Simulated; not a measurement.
Basis-set series for C₂H₉AlOSi (`C[O][Al]([CH3])[SiH3]`). The species carries charge 0 and has multiplicity 1. Geometry: relaxed with PBE0-D4/def2-TZVP. It is one conformer, not always the lowest.

```json
{"functional": "PBE0-D4", "basis": "def2-SVP", "functions": "123", "energy (Eh)": "-688.11614", "HOMO (eV)": "-7.20", "LUMO (eV)": "-0.93"}
{"functional": "PBE0-D4", "basis": "def2-QZVPP", "functions": "581", "energy (Eh)": "-688.51032", "HOMO (eV)": "-7.22", "LUMO (eV)": "-1.10"}
{"functional": "ωB97M-V", "basis": "def2-SVP", "functions": "123", "energy (Eh)": "-688.39798", "HOMO (eV)": "-9.22", "LUMO (eV)": "0.79"}
{"functional": "ωB97M-V", "basis": "def2-QZVPP", "functions": "581", "energy (Eh)": "-688.79978", "HOMO (eV)": "-9.26", "LUMO (eV)": "0.40"}
```

(1) Give the rows for def2-TZVPP. (An estimate is asked.)

Results:

(1) The calculation gave: 
```json
{"functional": "PBE0-D4", "basis": "def2-TZVPP", "functions": "303", "energy (Eh)": "-688.48383", "HOMO (eV)": "-7.21", "LUMO (eV)": "-1.05"}
{"functional": "ωB97M-V", "basis": "def2-TZVPP", "functions": "303", "energy (Eh)": "-688.77431", "HOMO (eV)": "-9.25", "LUMO (eV)": "0.58"}
```

Positive LUMOs are unbound and depend on the basis.

All numbers were calculated with an electronic-structure code.

Wall times of runs on this molecule (14 atoms): PBE0-D4/def2-SVP single point, 1.4 s; wB97M-V/def2-SVP single point, 4.9 s; B97M-V/def2-TZVPP single point, 9.5 s; wB97M-V/def2-TZVPP single point, 13 s; wB97M-V/def2-QZVPP single point, 24 s; PBE0-D4/def2-TZVP vibrational analysis, 3.8 min. They ran on 4 threads of Intel Xeon Platinum 8259CL. The hosts were shared with other jobs. The program was a development build.
